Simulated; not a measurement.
A set of 12 reactions (substitution), with CCSD(T)/CBS values in kJ/mol:

| reaction | ΔE |
| --- | --- |
| `BBC[SiH3]` + `[CH3][AlH][OH]` → `[CH3][AlH][O]C[SiH3]` + `BB` | 135.9 |
| `C=C(S)OC` + `O[Si](O)(O)O` → `CO[Si](O)(O)O` + `C=C(O)S` | 24.5 |
| `[SiH3][CH](S)[SbH2]` + `O[SiH3]` → `[SiH3]OC([SiH3])S` + `[SbH3]` | 74.2 |
| `C=C=C(F)CN` + `[SiH3][SeH]` → `NC[Se][SiH3]` + `C=C=CF` | 15.9 |
| `C=CCS` + `OB(O)O` → `C=COB(O)O` + CH₃SH | 38.3 |
| `CN[SiH2]CN` + `CBS` → `CBSCN` + `CN[SiH3]` | 22.4 |
| `N=COCF` + `CNBO` → `CNBOCF` + `N=CO` | -24.5 |
| `NC[Se][SiH3]` + `[OH][InH2]` → `NC[O][InH2]` + `[SiH3][SeH]` | 22.4 |
| `F[CH2][InH][SiH3]` + `OBO` → `OBOCF` + `[SiH3][InH2]` | 19.3 |
| `CB([SiH3])Cl` + `CO[SiH](O)F` → `CO[SiH](F)OC` + `[SiH3]BCl` | 112.0 |
| `C=C=C[SiH2]C` + NH₃ → `C=C=CN` + `C[SiH3]` | 82.8 |
| `CCBNC` + `[F][Sn][SH]` → `C[S][Sn][F]` + `CBNC` | 4.7 |

Isolated molecules relaxed with PBE0-D4/def2-TZVP; ΔE leaves out vibrations. CCSD(T)/CBS is the MP2 limit (def2-TZVPP, def2-QZVPP) plus CCSD(T) − MP2 in def2-TZVPP, frozen cores. This one scheme is used for every species. Functionals use def2-TZVPP. B3LYP here is the variant with VWN-RPA as its local correlation; programs differ in this. Elements past krypton have def2 core potentials. For In, Sb, Se, Sn outer-core shells are correlated without core-valence functions, which leaves a few kJ/mol of doubt a bond. Scalar relativity is left out up to krypton. Each species was taken in one conformer, which may not be the lowest.

**Question.** Give the mean, mean absolute and largest difference (level minus CCSD(T)/CBS, kJ/mol) for: PBE-D4, PBE0-D4, B3LYP-D4, ωB97X-V, ωB97M-V, r2SCAN, PBE0, HF/def2-TZVPP, SCS-MP2/def2-TZVPP, CCSD(T)/def2-TZVPP, HF/def2-QZVPP, SCS-MP2/def2-QZVPP, MP2/CBS(def2), CCSD/CBS(def2). (Estimate.)

**Answer.** The calculation gave: 
```
             level   mean  mean absolute  largest
            PBE-D4   -5.6            5.7    -19.3
           PBE0-D4   -3.8            4.1    -15.4
          B3LYP-D4   -7.0            7.0    -20.6
           ωB97X-V   -5.9            6.8    -20.0
           ωB97M-V   -3.4            4.2    -16.5
            r2SCAN   -4.5            5.3    -18.1
              PBE0   -4.5            5.3    -16.5
     HF/def2-TZVPP  -10.1           13.1    -28.2
SCS-MP2/def2-TZVPP   -1.3            2.3     -5.1
CCSD(T)/def2-TZVPP   -2.1            2.9     -9.3
     HF/def2-QZVPP  -10.1           13.2    -27.9
SCS-MP2/def2-QZVPP    0.0            1.6      4.0
     MP2/CBS(def2)    4.9            5.9     15.5
    CCSD/CBS(def2)   -0.4            1.5      2.5
```

The largest T1 diagnostic in the set is 0.017, for `[OH][InH2]` (customary mark 0.02).

CCSD(T)/CBS is a level of theory with its own doubt, and the functionals carry their triple-zeta basis error, so these figures describe this set and don't rank the functionals.

Wall times of runs on species here (4 to 15 atoms): PBE-D4/def2-TZVPP single point (46 runs), 0.4 to 7.5 s each on 2 to 4 threads, plus one NVIDIA H100 GPU for one of the runs; B3LYP-D4/def2-TZVPP single point (46 runs), 0.5 to 10 s each on 2 to 4 threads, plus one NVIDIA H100 GPU for one of the runs; B97M-V/def2-TZVPP single point (33 runs), 0.9 to 75 s each on 2 to 4 threads, plus one NVIDIA H100 GPU for one of the runs; CCSD(T)/def2-QZVPP single point (10 runs), 5 s to 9.2 min each on 2 to 4 threads, plus one NVIDIA H100 GPU for 5 of the runs; PBE0-D4/def2-TZVP relaxation (46 runs), 1.9 s to 4.2 min each on 2 to 4 threads, plus one NVIDIA H100 GPU for one of the runs; PBE0-D4/def2-TZVP vibrational analysis (32 runs), 3.5 s to 7.9 min each on 2 to 4 threads. They ran on various AMD EPYC, Arm Neoverse and Intel Xeon processors (where recorded). Some hosts and some GPUs were shared, and the program was a development build.
